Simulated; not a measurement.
Sm+, configuration [Kr] 4d10 4f6 5s2 5p5 6s1 6p1 (not the ground configuration). Method: Dirac Kohn-Sham, PBEsol, spin-unpolarised, spherical densities, point nucleus; open shells are shared between the two j in proportion to 2j + 1; computed with a radial shooting solver on a logarithmic mesh with Libxc functionals.

Normalised radial functions P(r) = r R(r) (large component), r in bohr:

```
   r/bohr * 4f5/2, o 4f7/2, + 6s1/2 (the largest magnitude, 1.02, reaches the edge; | marks zero, & curves that meet)
0.0008115                             &
0.0009448                             &
 0.001109                             &
 0.001291                             &
 0.001515                             &+
 0.001763                             &+
 0.002053                             &+
 0.002409                             &+
 0.002804                             &+
 0.003291                             &+
 0.003831                             &+
 0.004496                             &+
 0.005234                             &+
 0.006093                             &+
  0.00715                             &+
 0.008324                             &+
 0.009769                             & +
  0.01137                             &+
  0.01324                             &+
  0.01554                             &+
  0.01809                             &+
  0.02123                             &+
  0.02471                             &
  0.02877                             &
  0.03376                            +&
   0.0393                            +&
  0.04612                           + &
  0.05369                           + &
    0.063                           + &
  0.07335                           + |&
  0.08539                           + |&
   0.1002                            +| &
   0.1167                             |+o*
   0.1369                             | + &
   0.1594                             |  + &
   0.1855                             |  +   &
   0.2177                             |  +      &
   0.2535                             | +          &
   0.2974                            +|               o*
   0.3463                          +  |                   &
   0.4063                        +    |                      &
    0.473                        +    |                        &
   0.5507                         +   |                          &
   0.6462                            +|                          &
   0.7523                             |  +                      &
   0.8829                             |     +                 &
    1.028                             |       +            &
    1.197                             |       +         *o
    1.404                             |    +         &
    1.635                             |+          &
    1.918                        +    |        &
    2.233                   +         |      &
      2.6               +             |    &
    3.051             +               |  &
    3.552             +               | &
    4.168               +             |&
    4.852                  +          |&
    5.694                      +      &
    6.629                         +   &
    7.717                           + &
    9.056                            +&
    10.54                             &
    12.37                             &
     14.4                             &
```

4f5/2: eigenvalue -14.742 eV, 0 radial nodes, <r> = 0.958 bohr, 90 % of the charge inside 1.66 bohr. 4f7/2: eigenvalue -14.185 eV, 0 radial nodes, <r> = 0.971 bohr, 90 % of the charge inside 1.69 bohr. 6s1/2: eigenvalue -10.538 eV, 5 radial nodes at r = 0.0278, 0.110, 0.287, 0.668, 1.66 bohr, <r> = 3.63 bohr, 90 % of the charge inside 5.21 bohr.

Run time: the run behind this needed 0.21 s (wall time) on one thread (processor not recorded).
